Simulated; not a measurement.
Values are calculated unless marked as measured or tabulated.
All-electron atom: Hs in [Rn] 5f14 6d6 7s2 (the NIST ground configuration).

Level of theory: scalar-relativistic Kohn-Sham, SCAN, spin-polarised, spherical densities, finite nucleus; open shells are filled with parallel spins first (spin-orbit coupling, left out, can overturn this in heavy ions); meta-GGA in the generalised Kohn-Sham scheme; Fermi nuclear charge, rms radius 5.97 fm (estimated from 0.836 A^(1/3) + 0.57 fm) (a radial shooting solver on a logarithmic mesh with Libxc functionals).

Energy parts (eV):
| part | energy |
|---|---|
| total | -1157342.82 |
| kinetic | 1486541.20 |
| electron-nucleus | -3043915.69 |
| Hartree | 417380.99 |
| exchange-correlation | -17349.32 |

Orbitals (lengths in bohr, moments of r in powers of bohr; <r^-3> diverges for s and p1/2):
orbital  occ.  eigenvalue (eV)       <r^4>  <r^-3>
1s up       1        -174293.8   7.846e-08       -
1s down     1        -174293.8   7.846e-08       -
2s up       1        -34895.28   9.783e-06       -
2s down     1        -34895.21   9.783e-06       -
2p up       3        -26880.60  0.00001108   97520
2p down     3        -26880.52  0.00001108   97520
3s up       1        -9269.180   0.0003460       -
3s down     1        -9269.151   0.0003460       -
3p up       3        -7113.231   0.0004872   25280
3p down     3        -7113.195   0.0004872   25280
3d up       5        -5695.894   0.0003900    2336
3d down     5        -5695.827   0.0003900    2335
4s up       1        -2596.313    0.006516       -
4s down     1        -2596.201    0.006516       -
4p up       3        -1896.345     0.01015    7218
4p down     3        -1896.264     0.01015    7217
4d up       5        -1353.981     0.01240   626.4
4d down     5        -1353.881     0.01240   626.4
4f up       7        -836.3047     0.01166   146.2
4f down     7        -836.1995     0.01166   146.3
5s up       1        -644.0356     0.09837       -
5s down     1        -643.7094     0.09846       -
5p up       3        -415.0120      0.1734    1980
5p down     3        -414.7925      0.1735    1978
5d up       5        -220.9166      0.3089   150.3
5d down     5        -220.7277      0.3077   150.3
6s up       1        -104.1417       1.994       -
6s down     1        -103.0839       1.996       -
6p up       3         -47.7412       5.345   337.5
6p down     3         -46.3449       5.428   339.0
5f up       7         -43.2591       1.029   23.39
5f down     7         -42.7480      0.9996   23.58
7s up       1          -8.4365       115.1       -
7s down     1          -7.0449       134.2       -
6d up       5          -6.0655       47.50   11.94
6d down     1          -4.2780       57.74   11.90

The highest occupied level is 6d down at -4.278 eV. The density falls to 0.001 e/bohr^3 at r = 4.61 bohr. For comparison, the ionisation energy in NIST's Atomic Spectra Database is 7.6 eV (semi-empirical). In exact Kohn-Sham theory the highest level is minus the ionisation energy, but local and semilocal functionals leave it too shallow, through self-interaction and a potential that decays too fast; potentials with the right tail come closer.

Time and hardware: the run behind this needed 0.25 s of wall time on one thread (processor not recorded).
